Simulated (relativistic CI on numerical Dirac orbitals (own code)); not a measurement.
Computed by Dirac-Coulomb-Breit CI, KLI orbitals optimised for each configuration, model QED, unscaled Slater integrals (own radial code, finite nucleus).

The strongest absorption lines from the ground level of an ion, among the configurations computed and to levels below about 805 eV (vacuum wavelength in Å, gf): 17.561 (0.038), 18.026 (0.65), 18.103 (0.048), 18.114 (0.44), 18.192 (0.16), 18.355 (0.098), 51.939 (2), 136.67 (0.37).

**Question.** Which ion is it?
A. No XLII
B. No XL
C. No XLIV
D. Sg XLVI

**Answer.** A. No XLII has 61 electrons and the ground level 4d10 4f14 5s 2S_1/2; the strongest line goes to 4d10 4f14 5p 2P°_3/2. The pattern of lines fixes the number of electrons, and along that sequence the line energies rise steadily with the charge (about as its square where n changes within one kind of shell, about linearly where n is kept but much faster in heavy ions where fine structure, which grows about as Z⁴, sets the gap, and irregularly where shells cross), which fixes Z. Configurations outside the model, such as inner-shell arrays, can give stronger lines. At this charge energies of transitions that change n are usually good to better than 1 %, and those within a shell (Δn = 0) to a few per cent.

LS names give the leading component of a level, which can be under half, so a name can repeat, a term be missing and a line seem to break the LS rules.

The calculation behind this needed 1.2 s of wall time on one thread (processor not recorded).
